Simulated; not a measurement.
Sg+, configuration [Rn] 5f14 6d3 7s2 (the NIST ground configuration).

Method: non-relativistic Kohn-Sham, TPSS, spin-polarised, spherical densities, point nucleus; open shells are filled with parallel spins first (spin-orbit coupling, left out, can overturn this in heavy ions); meta-GGA in the generalised Kohn-Sham scheme; relativity is left out, which matters for an element this heavy; computed with a radial shooting solver on a logarithmic mesh with Libxc functionals.

Energy parts (eV):
| part | energy |
|---|---|
| total | -977665.04 |
| kinetic | 977496.04 |
| electron-nucleus | -2318312.45 |
| Hartree | 378077.61 |
| exchange-correlation | -14926.24 |

Orbitals (lengths in bohr, moments of r in powers of bohr; r(max) is where P^2 peaks):
| orbital | occ. | eigenvalue (eV) | r(max) | <r^4> |
|---|---|---|---|---|
| 1s down | 1 | -134885.8 | 0.009467 | 1.849e-07 |
| 1s up | 1 | -134885.8 | 0.009467 | 1.849e-07 |
| 2s up | 1 | -24080.78 | 0.05101 | 0.00002828 |
| 2s down | 1 | -24080.69 | 0.05101 | 0.00002828 |
| 2p up | 3 | -23404.24 | 0.03942 | 0.00001740 |
| 2p down | 3 | -23404.17 | 0.03942 | 0.00001740 |
| 3s up | 1 | -6365.632 | 0.1367 | 0.0008702 |
| 3s down | 1 | -6365.611 | 0.1367 | 0.0008702 |
| 3p up | 3 | -6024.979 | 0.1277 | 0.0007444 |
| 3p down | 3 | -6024.958 | 0.1277 | 0.0007444 |
| 3d up | 5 | -5390.546 | 0.09895 | 0.0004611 |
| 3d down | 5 | -5390.493 | 0.09895 | 0.0004611 |
| 4s up | 1 | -1738.768 | 0.2925 | 0.01513 |
| 4s down | 1 | -1738.734 | 0.2925 | 0.01513 |
| 4p up | 3 | -1573.448 | 0.2881 | 0.01512 |
| 4p down | 3 | -1573.404 | 0.2881 | 0.01511 |
| 4d up | 5 | -1263.928 | 0.2742 | 0.01460 |
| 4d down | 5 | -1263.863 | 0.2742 | 0.01460 |
| 4f up | 7 | -829.5907 | 0.2266 | 0.01236 |
| 4f down | 7 | -829.5253 | 0.2266 | 0.01235 |
| 5s up | 1 | -404.9817 | 0.5803 | 0.2308 |
| 5s down | 1 | -404.8678 | 0.5803 | 0.2309 |
| 5p up | 3 | -335.0615 | 0.5914 | 0.2654 |
| 5p down | 3 | -334.9550 | 0.5915 | 0.2654 |
| 5d up | 5 | -209.4610 | 0.6162 | 0.3747 |
| 5d down | 5 | -209.3469 | 0.6163 | 0.3738 |
| 6s up | 1 | -66.9695 | 1.220 | 5.618 |
| 6s down | 1 | -65.5209 | 1.213 | 5.464 |
| 5f up | 7 | -54.4407 | 0.6791 | 1.093 |
| 5f down | 7 | -54.1265 | 0.6789 | 1.060 |
| 6p up | 3 | -46.2746 | 1.314 | 8.683 |
| 6p down | 3 | -44.5511 | 1.306 | 8.490 |
| 6d up | 3 | -15.8175 | 1.642 | 36.34 |
| 6d down | 0 | -13.8537 | 1.639 | 41.23 |
| 7s up | 1 | -11.2404 | 2.996 | 232.8 |
| 7s down | 1 | -10.3307 | 3.091 | 271.9 |

The highest occupied level is 7s down at -10.331 eV. The configuration is held as typed, so some empty levels lie below it. The electron density at the nucleus is 8.639e+05 e/bohr^3. Summed over all electrons, <r^2> = 81.30 bohr^2, which gives a Langevin (diamagnetic) susceptibility term of -64.4 x 10^-6 cm^3/mol. The density falls to 0.001 e/bohr^3 at r = 4.80 bohr.

Run time: the calculation behind this needed 0.37 s on one thread (processor not recorded).
